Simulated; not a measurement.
Species: Tb IV. Configuration: [Xe] 4f7 6p1 (not the ground configuration). Method: scalar-relativistic Kohn-Sham, PBE, spin-polarised, spherical densities, finite nucleus; open shells are filled with parallel spins first (spin-orbit coupling, left out, can overturn this in heavy ions); Fermi nuclear charge, rms radius 5.06 fm; computed with a radial shooting solver on a logarithmic mesh with Libxc functionals.

Normalised radial functions P(r) = r R(r), r in bohr:

r         5p down
0.004072   0.0115
0.005519   0.0191
0.00748    0.0313
0.01014    0.0504
0.01374    0.0787
0.01862    0.1177
0.02524    0.1654
0.03393    0.2102
0.04598    0.2316
0.06232    0.1918
0.08446    0.0593
0.1145    -0.1480
0.1551    -0.3167
0.2102    -0.2685
0.2849     0.0622
0.3831     0.4277
0.5192     0.4356
0.7036    -0.0611
0.9536    -0.6882
1.292     -0.9663
1.752     -0.7691
2.374     -0.3790
3.217     -0.1118
4.325     -0.0178
5.862     -0.0011
7.945     0.0000
10.77     0.0000

5p down: eigenvalue -58.461 eV, 3 radial nodes at r = 0.0928, 0.272, 0.684 bohr, <r> = 1.47 bohr, 90 % of the charge inside 2.13 bohr.

The run behind this took 0.38 s (wall time) on one thread (processor not recorded).
